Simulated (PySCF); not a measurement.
Isomers C₂H₈O₄Si₂:

A. `COC(=O)O[SiH2]O[SiH3]`
B. `O=CO[Si](O)(O)C[SiH3]`
C. `InChI=1S/C2H8O4Si2/c3-2(4)1-5-8-6-7/h1,8H2,7H3,(H,3,4)`

Spectrum 1. 1H NMR (400 MHz, computed): δ 6.13 (br s, 1H), 5.23 (s, 3H), 4.82 (s, 2H), 4.66 (s, 2H). 13C{1H} NMR (computed): δ 174.5 (C), 63.3 (CH2).

Spectrum 2. 1H NMR (400 MHz, computed): δ 5.20 (s, 3H), 5.12 (s, 2H), 3.90 (s, 3H). 13C{1H} NMR (computed): δ 160.1 (C), 56.3 (CH3).

Spectrum 3. 1H NMR (400 MHz, computed): δ 8.09 (s, 1H), 4.02 (t, 3H), 2.93 (br s, 2H), 0.04 (q, 2H). 13C{1H} NMR (computed): δ 167.5 (CH), -8.0 (CH2).

Computed data (PySCF 2.14.0 with density-fitted response routines): coordinates at the GFN2-xTB level, NMR shieldings at PBE0/pcSseg-1/GIAO. Rapidly exchanging positions averaged, a single conformation, non-relativistic Hamiltonian, no solvent model.

References, each an isolated molecule treated in the same way: 1H, 13C against TMS. Where no couplings were computed, multiplicities follow the n + 1 count of equivalent neighbours, and m marks all less simple cases (inequivalent or close neighbours, rings, F or P nearby). Acid and N–H amide carbonyl carbons lie up to 10 ppm further downfield in solution (hydrogen bonding). Shifts are as computed. Against solution values, carbons near 30 ppm lie about +3 ppm off and those near 130 ppm about +5 ppm. Of 1309 compounds with measured shifts, 239 miss one by over three times the rms of a fit or turn the order of signals round; such compounds aren't used in these exercises. OH and NH positions are gas-phase values without hydrogen bonding to other molecules.

Match each spectrum to its structure.

Answers

1–C, 2–A, 3–B.

- Spectrum 1 (C): 2 13C signals; δC 174.5 is a carboxylic acid carbon; δC 63.3 is an sp3 CH2 bonded to O, α to a carbonyl.
- Spectrum 2 (A): 2 13C signals; δC 160.1 is a carbonate carbon; δC 56.3 is a methyl carbon bonded to O.
- Spectrum 3 (B): 2 13C signals; δC -8.0 is an sp3 CH2 bonded to 2 Si; δH 2.93 is the hydrogen on an oxygen bonded to Si.

Run times: 3 timed runs behind this (PBE0/pcSseg-1 NMR shielding; inputs of 16 atoms) took 22 to 67 s of wall time each, on one thread of Arm Neoverse N1 or Arm Neoverse V2. The hosts were shared with other jobs, which can slow a run.
